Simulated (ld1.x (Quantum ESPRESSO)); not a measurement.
**PBEsol PAW dataset for gold, scalar-relativistic all-electron reference.**

Au (Z = 79), PAW, made with ld1.x (Quantum ESPRESSO) 7.5 (PBEsol, scalar-relativistic). Core [Xe] 4f14, reference 5d10 6s0 6p1. Waves: 6s (bound, empty): rcut 2.55, rcutus 2.70 bohr; 6s channel at -0.1 Ry: rcut 2.55, rcutus 2.70 bohr; 6p (bound): rcut 2.65, rcutus 2.85 bohr; 6p channel at 0.2 Ry: rcut 2.65, rcutus 2.85 bohr; 5d (bound): rcut 1.20, rcutus 1.60 bohr; 5d channel at -0.2 Ry: rcut 1.20, rcutus 1.60 bohr. Local part: all-electron potential smoothed inside 1.40 bohr (lloc = -1). Core correction: Bessel-smoothed model core inside 1.00 bohr. Augmentation charge: BESSEL, radius 0.95 bohr.

All-electron outer shells of the reference configuration (PBEsol, scalar-relativistic, ld1.x):

```json
{"shell": "4f", "level (eV)": "-83.36", "outermost node (bohr)": "–", "outermost maximum (bohr)": "0.37"}
{"shell": "5p", "level (eV)": "-62.03", "outermost node (bohr)": "0.52", "outermost maximum (bohr)": "0.96"}
{"shell": "5d", "level (eV)": "-9.03", "outermost node (bohr)": "0.56", "outermost maximum (bohr)": "1.21"}
{"shell": "6s", "level (eV)": "-7.39", "outermost node (bohr)": "1.11", "outermost maximum (bohr)": "2.27"}
{"shell": "6p", "level (eV)": "-1.81", "outermost node (bohr)": "1.32", "outermost maximum (bohr)": "3.38"}
```

Does the generator finish with these settings?

No. ld1.x (Quantum ESPRESSO) 7.5 stopped with "new_paw_hamiltonian: negative rho": the spherical valence density built from the smooth waves and the augmentation charge turned negative at some radius.

The calculation behind this lasted 0.71 s of wall time on one thread (processor not recorded).
